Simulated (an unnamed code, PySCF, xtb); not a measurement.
Gas-phase reaction R1 + R2 → P1, each structure at its B3LYP-D3(BJ)/def2-TZVP stationary point, reached from a drawn start (curvature not checked).
R1: SiF4 (SMILES F[Si](F)(F)F), charge 0, multiplicity 1.
R2: H2O (SMILES O), charge 0, multiplicity 1.
P1, F4H2OSi (SMILES F[Si](F)(F)F.O) (charge 0, multiplicity 1, Z-matrix in Å and degrees):
```
Si
F 1 1.5652
F 1 1.5718 2 112.40
F 1 1.5718 2 112.39 3 127.41
F 1 1.5763 2 106.94 4 116.29
O 3 2.7979 1 74.81 2 64.96
H 6 0.9633 3 76.86 1 177.10
H 6 0.9633 7 105.86 3 119.33
```

P less R. No zero-point or thermal terms. One arrangement of each flexible species, with no search for the lowest. No counterpoise correction.

Cores are frozen in the correlated methods. CBS(a, b) extrapolates the correlation energy as X⁻³ and adds the Hartree–Fock energy of set b.

Programs: the unnamed code with Gaussian orbitals; PySCF for the D3/D4 terms; xtb for the GFN methods. All values are computed, each at the level named.

The comparison value is -4.05 kcal/mol (MP2/CBS(aug-cc-pV(T+d)Z, aug-cc-pV(Q+d)Z) + ΔCCSD(T)/aug-cc-pV(T+d)Z). It is a level with limits of its own, not the exact answer.

Q: Order these levels by how close they come to the comparison value for the reaction energy, closest first: revPBE-D3(BJ)/def2-TZVPPD, GFN2-xTB, revPBE-D4/def2-TZVPPD, PBE-D3(BJ)/def2-TZVPPD, revPBE/def2-TZVPPD. Give each level's value less the comparison value.

A: PBE-D3(BJ)/def2-TZVPPD (0.33 kcal/mol), revPBE-D4/def2-TZVPPD (0.55 kcal/mol), revPBE-D3(BJ)/def2-TZVPPD (1.44 kcal/mol), GFN2-xTB (-1.62 kcal/mol), revPBE/def2-TZVPPD (3.79 kcal/mol)
